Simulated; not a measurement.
The numbers below are computed, except where a source is named.
Question: These are the eigenvalues of the occupied orbitals of an atom or ion with whole-number occupations (Ry). Code: a radial shooting solver on a logarithmic mesh with Libxc functionals. Model: scalar-relativistic Kohn-Sham, BLYP, spin-polarised, spherical densities, finite nucleus; Fermi nuclear charge, rms radius of each element as measured or else 0.836 A^(1/3) + 0.57 fm.

orbital  eigenvalue
1s up     -13799.84
1s down   -13799.83
2s up     -2811.506
2s down   -2811.471
2p up     -2131.285
2p down   -2131.249
3s up     -764.8808
3s down   -764.8585
3p up     -583.1416
3p down   -583.1189
3d up     -470.5495
3d down   -470.5195
4s up     -230.2042
4s down   -230.1650
4p up     -171.3523
4p down   -171.3168
4d up     -128.4888
4d down   -128.4490
4f up     -88.38308
4f down   -88.34395
5s up     -72.39346
5s down   -72.28913
5p up     -52.75661
5p down   -52.64396
5d up     -37.10591
5d down   -36.98788
6s up     -26.65139
6s down   -26.47616
5f up     -22.62223
5f down   -22.48925
6p up     -20.73905
6p down   -20.54171

Which element is it, and in what charge state? The configuration may be excited. Open shells, if any, are filled with parallel spins first.

Answer: Z = 111, roentgenium, charge +14: Rg14+ in [Xe] 4f14 5d9 5f14 6s2 6p4. The list shows which subshells hold electrons but not how many an open one holds; the 1s level, -6899.9 hartree, gives Z - s = 117.5 by -(Z - s)^2/2, which with screening and relativity narrows Z to a few neighbours, and the depths of the outer levels then fix element, charge and occupations together.

Cost: the run behind this needed 0.26 s of wall time on one thread (processor not recorded).
